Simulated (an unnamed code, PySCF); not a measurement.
ITl, charge +1, doublet, at a GFN2-xTB geometry (such geometries of metal compounds can be far from the true shape) (a state made from the parent by changing its charge; the spin is typed, not shown lowest) (core potentials on I, Tl). Base run: CASSCF(3,5)/def2-SVP (PySCF).

The PySCF input:
```python
from pyscf import gto, scf, mcscf
import numpy

mol = gto.Mole()
mol.atom = '''
    Tl   -0.000000   -0.000000   -1.397280
    I     0.000000    0.000000    2.135466
'''
mol.basis = 'def2-svp'
mol.ecp = {'I': 'def2-svp', 'Tl': 'def2-svp'}
mol.charge = 1
mol.spin = 1
mol.verbose = 4
mol.build()

mf = scf.ROHF(mol)
mf.kernel()
mc = mcscf.CASSCF(mf, 5, 3)
mc.fix_spin_(ss=0.75)
mc.kernel()
occ = numpy.linalg.eigvalsh(mc.fcisolver.make_rdm1(mc.ci, mc.ncas, mc.nelecas))[::-1]
ss = mc.fcisolver.spin_square(mc.ci, mc.ncas, mc.nelecas)[0]
print('natural occupations', occ.round(4), ' <S^2>', round(ss, 4))
```

Programs used: unnamed code, PySCF; a row that names a program was run with it.

Each row names what was changed in the base input (with any setting that the change needs).

```csv
change,ΔE vs base (mEh),natural occupations,<S^2> of the state,outcome
base,0.000,1.99 1.00 0.01 0.01 0.00,0.75,converged
"active space = 7 electrons, 5 orbitals",-0.308,2.00 2.00 1.97 1.00 0.03,0.75,converged
"active space = 9 electrons, 8 orbitals",?,?,0.75,converged
solver = newton,-6.053,1.98 1.00 0.01 0.01 0.00,0.75,converged
conv_tol = 1e-5,10.884,2.00 1.00 0.00 0.00 0.00,0.75,converged
orbitals = fixed (CASCI),10.884,2.00 1.00 0.00 0.00 0.00,0.75,converged
state_average = 2 states,-3.716,-,-,converged
correction = SC-NEVPT2,?,1.99 1.00 0.01 0.01 0.00,0.75,converged
"code = unnamed; correction = SC-NEVPT2, all electrons",?,-,-,converged
"active space = 7 electrons, 7 orbitals",-,-,-,not converged
fix_spin_ = off,0.000,1.99 1.00 0.01 0.01 0.00,0.75,converged
```

Q: Some entries are withheld; supply them.

A: 
- active space = 9 electrons, 8 orbitals, ΔE vs base (mEh): -21.768
- active space = 9 electrons, 8 orbitals, natural occupations: 2.00 2.00 2.00 1.93 1.00 0.03 0.03 0.02
- correction = SC-NEVPT2, ΔE vs base (mEh): -168.4
- code = unnamed; correction = SC-NEVPT2, all electrons, ΔE vs base (mEh): -174.8

Active orbitals are taken around the Fermi level unless the row says otherwise; CASSCF can end in different local minima, and two programs can end on different orbitals. State-averaged rows give the lowest state.

Open shells are given as the SCF converged; they aren't shown to be the lowest states, and a large step between rows can be another state.
